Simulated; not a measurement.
`CBC` + `O[SiH](O)/C=C\[SiH2]F` → `CB(C)F` + `O[SiH](O)/C=C/[SiH3]`  (redistribution)

Computed with an electronic-structure code on PBE0-D4/def2-TZVP structures; ΔE is electronic, products minus reactants. CCSD(T)/CBS is the MP2 limit (def2-TZVPP, def2-QZVPP) plus CCSD(T) − MP2 in def2-TZVPP, frozen cores. Double bonds are as drawn, so ΔE can hold a change between cis and trans. DFT in def2-TZVPP. B3LYP here is the variant with VWN-RPA as its local correlation; programs differ in this. Each species was taken in one conformer, which may not be the lowest.

```
             level  ΔE (kJ/mol)  difference from CCSD(T)/CBS
            PBE-D4        -23.7                         -9.0
         r2SCAN-D4        -19.0                         -4.3
           PBE0-D4        -21.5                         -6.8
          B3LYP-D4        -17.6                         -2.9
           ωB97X-V        -17.7                         -3.0
           ωB97M-V        -15.9                         -1.2
            B2PLYP        -19.9                         -5.2
            r2SCAN        -19.8                         -5.1
              PBE0        -24.5                         -9.8
             B3LYP        -23.3                         -8.6
SCS-MP2/def2-TZVPP        -15.9                         -1.2
   CCSD/def2-TZVPP        -19.5                         -4.8
     HF/def2-QZVPP        -20.5                         -5.8
    MP2/def2-QZVPP        -12.3                          2.4
     MP2/CBS(def2)        -10.8                          3.9
    CCSD/CBS(def2)        -14.5                          0.2
       CCSD(T)/CBS        -14.7                            0
```

Largest T1 diagnostic among the species: 0.012.

The D4 term adds +5.7 kJ/mol with B3LYP and +3.0 kJ/mol with PBE0; it sums over pairs of atoms, weighted by their polarisabilities, and B3LYP, whose exchange is more repulsive, gets the larger term.

CCSD(T)/CBS has its own doubt, a few kJ/mol and more with outer-core shells, so smaller differences from it don't rank the levels.

Wall-clock times of runs on species here (10 to 14 atoms): PBE-D4/def2-TZVPP single point (4 runs), 1.2 to 63 s each on 2 to 4 threads, plus one NVIDIA H100 GPU for 2 of the runs; B3LYP-D4/def2-TZVPP single point (4 runs), 2 to 23 s each on 2 to 4 threads, plus one NVIDIA H100 GPU for 2 of the runs; MP2/def2-QZVPP single point (4 runs), 5.5 to 23 s each on 2 to 4 threads, plus one NVIDIA H100 GPU for 2 of the runs; PBE0-D4/def2-TZVP vibrational analysis (2 runs), 57 to 88 s each on 2 to 4 threads. They ran on AMD EPYC 7R13 or Arm Neoverse V2 (where recorded). Some hosts and some GPUs were shared, so the times are rough. The program was a development build.
